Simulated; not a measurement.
Mulliken charges of C$_{2}$H$_{5}$BClF (`CB(Cl)CF`) from PBE/def2-TZVPP (PBE0-D4/def2-TZVP geometry).

```tsv
atom	x (Å)	y (Å)	z (Å)	charge (e)
C1	-0.939	-0.304	0.985	-0.315
B2	0.447	-0.180	0.309	0.074
Cl3	1.928	-0.648	1.138	-0.127
C4	0.651	0.377	-1.143	0.041
F5	-0.541	0.738	-1.756	-0.218
H6	-1.367	0.701	1.090	0.118
H7	-1.631	-0.833	0.321	0.121
H8	-0.925	-0.785	1.962	0.109
H9	1.149	-0.372	-1.774	0.099
H10	1.311	1.254	-1.130	0.099
```

**Question.** By hand: the dipole of these point charges (1 e Å = 4.8032 D).

**Answer.** Σ q r = (0.013, 0.003, -0.002) e Å, of length 0.013 e Å = 0.06 D.

**Question.** How does the dipole of the full density compare? (An estimate is asked.)

**Answer.** The program gave: (0.016, -0.023, 0.069) e Å, 0.36 D; the point charges give 0.17 times that, at 90° from its direction.

Point charges leave out the atoms' own dipoles, such as those of lone pairs, and Mulliken's split depends on the basis, so the two needn't agree.

Wall times of runs on this molecule (10 atoms): PBE0-D4/def2-TZVPP single point, 2.1 s; PBE0-D4/def2-TZVP relaxation, 60 s; PBE0-D4/def2-TZVP vibrational analysis, 1.8 min. They ran on 4 threads of Intel Xeon Platinum 8488C. The hosts were shared with other jobs. The program was a development build.
